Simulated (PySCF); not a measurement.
Isomers of C3H6S. All species are isolated molecules in the gas phase. One relaxed conformer stands for each flexible species; it need not be the lowest. Strings in code marks are SMILES.

The four lowest singlet excitations (Tamm–Dancoff). These are PySCF with PBE0-D3(BJ)/def2-TZVP values and carry that method's errors. Excitations are Tamm–Dancoff values on a coarser integration grid. The basis has no diffuse functions, so Rydberg states are missing or too high.

| state | energy (eV) | wavelength (nm) | oscillator strength |
|---|---|---|---|
| S1 | 4.63 | 268 | 0.000 |
| S2 | 6.27 | 198 | 0.005 |
| S3 | 6.56 | 189 | 0.007 |
| S4 | 7.03 | 176 | 0.040 |

Name which member gives these states.
A. `CCC=S` (C–C–C–S torsion 120°)
B. `C1CSC1`
C. `C/C=C\S` (C–C–S–H torsion 0°)
D. `C=C(C)S` (C–C–S–H torsion 0°)

B, `C1CSC1`
